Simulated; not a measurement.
All-electron atom: Lv in [Rn] 5f14 6d10 7s2 7p4 (a chosen configuration; the ground configuration is not known).

Calculated with a radial shooting solver on a logarithmic mesh with Libxc functionals: scalar-relativistic Kohn-Sham, r2SCAN, spin-polarised, spherical densities, finite nucleus; open shells are filled with parallel spins first (spin-orbit coupling, left out, can overturn this in heavy ions); meta-GGA in the generalised Kohn-Sham scheme; Fermi nuclear charge, rms radius 6.12 fm (estimated from 0.836 A^(1/3) + 0.57 fm).

Energy parts (eV):
part                       energy
total                 -1405524.19
kinetic                1924769.38
electron-nucleus      -3803174.91
Hartree                 492740.38
exchange-correlation    -19859.05

Orbitals (lengths in bohr, moments of r in powers of bohr; r(max) is where P^2 peaks):
| orbital | occ. | eigenvalue (eV) | <r^2> | <r> | r(max) |
|---|---|---|---|---|---|
| 1s up | 1 | -212204.4 | 0.0001233 | 0.009131 | 0.004745 |
| 1s down | 1 | -212204.3 | 0.0001233 | 0.009131 | 0.004745 |
| 2s up | 1 | -44056.07 | 0.001783 | 0.03841 | 0.03185 |
| 2s down | 1 | -44056.07 | 0.001783 | 0.03841 | 0.03185 |
| 2p up | 3 | -32177.41 | 0.001944 | 0.03966 | 0.03032 |
| 2p down | 3 | -32177.40 | 0.001944 | 0.03966 | 0.03032 |
| 3s up | 1 | -11942.05 | 0.01171 | 0.1008 | 0.09299 |
| 3s down | 1 | -11942.04 | 0.01171 | 0.1008 | 0.09299 |
| 3p up | 3 | -8784.122 | 0.01455 | 0.1118 | 0.1029 |
| 3p down | 3 | -8784.112 | 0.01455 | 0.1118 | 0.1029 |
| 3d up | 5 | -7007.530 | 0.01255 | 0.1037 | 0.08575 |
| 3d down | 5 | -7007.521 | 0.01255 | 0.1037 | 0.08575 |
| 4s up | 1 | -3492.339 | 0.05222 | 0.2150 | 0.2066 |
| 4s down | 1 | -3492.321 | 0.05222 | 0.2150 | 0.2066 |
| 4p up | 3 | -2471.064 | 0.06784 | 0.2444 | 0.2345 |
| 4p down | 3 | -2471.048 | 0.06784 | 0.2444 | 0.2345 |
| 4d up | 5 | -1793.692 | 0.07345 | 0.2529 | 0.2377 |
| 4d down | 5 | -1793.674 | 0.07345 | 0.2529 | 0.2377 |
| 4f up | 7 | -1185.043 | 0.06586 | 0.2393 | 0.2000 |
| 4f down | 7 | -1185.025 | 0.06586 | 0.2393 | 0.2000 |
| 5s up | 1 | -946.9731 | 0.2000 | 0.4230 | 0.4110 |
| 5s down | 1 | -946.9220 | 0.2000 | 0.4230 | 0.4110 |
| 5p up | 3 | -606.4059 | 0.2727 | 0.4932 | 0.4752 |
| 5p down | 3 | -606.3683 | 0.2727 | 0.4932 | 0.4753 |
| 5d up | 5 | -355.5225 | 0.3459 | 0.5530 | 0.5210 |
| 5d down | 5 | -355.4799 | 0.3458 | 0.5530 | 0.5210 |
| 5f up | 7 | -127.6730 | 0.4732 | 0.6400 | 0.5653 |
| 5f down | 7 | -127.6129 | 0.4731 | 0.6399 | 0.5652 |
| 6s up | 1 | -193.4145 | 0.7932 | 0.8441 | 0.8019 |
| 6s down | 1 | -193.2960 | 0.7937 | 0.8443 | 0.8019 |
| 6p up | 3 | -96.3949 | 1.238 | 1.053 | 0.9745 |
| 6p down | 3 | -96.3553 | 1.238 | 1.053 | 0.9749 |
| 6d up | 5 | -27.1958 | 2.275 | 1.412 | 1.214 |
| 6d down | 5 | -27.0076 | 2.226 | 1.399 | 1.213 |
| 7s up | 1 | -22.5687 | 4.423 | 1.984 | 1.751 |
| 7s down | 1 | -21.5159 | 4.230 | 1.941 | 1.731 |
| 7p up | 3 | -6.0245 | 10.19 | 2.990 | 2.498 |
| 7p down | 1 | -4.3445 | 11.09 | 3.097 | 2.497 |

The highest occupied level is 7p down at -4.344 eV. The electron density at the nucleus is 5.914e+07 e/bohr^3 (large components only). Summed over all electrons, <r^2> = 96.38 bohr^2, which gives a Langevin (diamagnetic) susceptibility term of -76.3 x 10^-6 cm^3/mol. Spin moment in Bohr magnetons: 2. The density falls to 0.001 e/bohr^3 at r = 4.89 bohr. The spin density at the nucleus is -252.4 e/bohr^3 (1s -6.3, 2s 4.0, 3s 3.2, 4s 1.6, 5s 2.7, 6s 6.0, 7s -263.6).

The run behind this took 0.36 s of wall time on one thread (processor not recorded).
